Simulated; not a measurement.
Reactions of `CS[SiH2]O[SiH3]`.

Isolated molecules relaxed with PBE0-D4/def2-TZVP; ΔE leaves out vibrations. CBS: MP2 limit from def2 TZ/QZ plus the TZ coupled-cluster correction, frozen cores. This one scheme is used for every species. Double bonds are as drawn, so ΔE can hold a change between cis and trans. def2 core potentials past Kr. For In outer-core shells are correlated without core-valence functions, which leaves a few kJ/mol of doubt a bond. One conformer a species, not always the lowest.

Q: Order these by ΔE at CCSD(T)/CBS, lowest first. (Best estimate.)
A. `CS[SiH2]O[SiH3]` + CH₃OH → `CO[SiH2]O[SiH3]` + CH₃SH
B. `CS[SiH2]O[SiH3]` + `[OH][In]([SH])[Cl]` → `[SiH3][O][In]([SH])[Cl]` + `CS[SiH2]O`
C. `CS[SiH2]O[SiH3]` → `C[SiH](S)O[SiH3]`
D. `CS[SiH2]O[SiH3]` + `F[SiH]1CS1` → `F[Si]1([SiH3])CS1` + `CS[SiH2]O`
E. `CS[SiH2]O[SiH3]` + `C/N=C(/O)F` → `O/C(F)=N/[SiH3]` + `CO[SiH2]SC`
F. `CS[SiH2]O[SiH3]` + `C=N` → `C=N[SiH2]O[SiH3]` + CH₃SH
G. `CS[SiH2]O[SiH3]` + `BO` → `BO[SiH2]SC` + silanol
H. `CS[SiH2]O[SiH3]` + `[SiH3]BN[SiH3]` → `[SiH3]N[SiH2]O[SiH3]` + `CSB[SiH3]`

A: C (-0.67 eV), A (-0.44 eV), B (+0.03 eV), H (+0.12 eV), F (+0.20 eV), G (+0.29 eV), E (+0.83 eV), D (+1.01 eV).

Largest T1 diagnostic: 0.015, for `CSB[SiH3]`.

Wall-clock times of runs on species here: PBE0-D4/def2-TZVP vibrational analysis (14 runs), 7.5 s to 4.1 min each. They ran on 2 to 4 threads of various AMD EPYC, Arm Neoverse and Intel Xeon processors (where recorded), plus one NVIDIA H100 GPU for one of the runs. Some shared hosts and GPUs; development build.
